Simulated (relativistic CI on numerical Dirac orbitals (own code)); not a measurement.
Ra LVIII: what numerical and physical settings do to a radial Dirac CI calculation

Reference input:

```
atom Ra  Z=88  charge=57  electrons=31
nucleus A=226  rms_radius_fm=5.7211
hamiltonian dirac-coulomb  breit=on  qed=on  c_scale=1
orbitals kli  potential=per-configuration
slater_scale 1
correlation none
mixing on
grid step=0.0125 r_max=2.6
scf mixing=0.4 start=green max_iterations=150 tolerance=2e-08 node_fill=0.05
configurations
  [Ar] 3d10 4s2 4p
  [Ar] 3d10 4s 4p2
  [Ar] 3d10 4s2 4d
  [Ar] 3d10 4p3
  [Ar] 3d10 4s2 4f
end
```

Computed lowest total energy -22348.23976 Ha, first excitation 1090373.5 cm⁻¹, 50 SCF steps. Runs with settings changed; * marks those that are bad on purpose:

| Changed | Outcome | Lowest level | ΔE (Ha) | First excitation (cm⁻¹) | SCF steps | Message |
| --- | --- | --- | --- | --- | --- | --- |
| nuclear radius 7.4374 fm, Slater scale 0.6 | converged | 4s2.4p 2P°_1/2 | 5.49 | 1081439.9 | 50 |  |
| grid step 0.006, SCF tolerance 0.0001 | converged | 4s2.4p 2P°_1/2 | -0.000194 | 1090373.2 | 34 |  |
| SCF mixing 2.5 * | converged | 4s2.4p 2P°_1/2 | -5.06e-10 | 1090373.5 | 55 |  |
| charge 56 * | refused |  |  |  | 0 | configuration [Ar] 3d10 4s2 4p has 31 electrons, the ion has 32 |
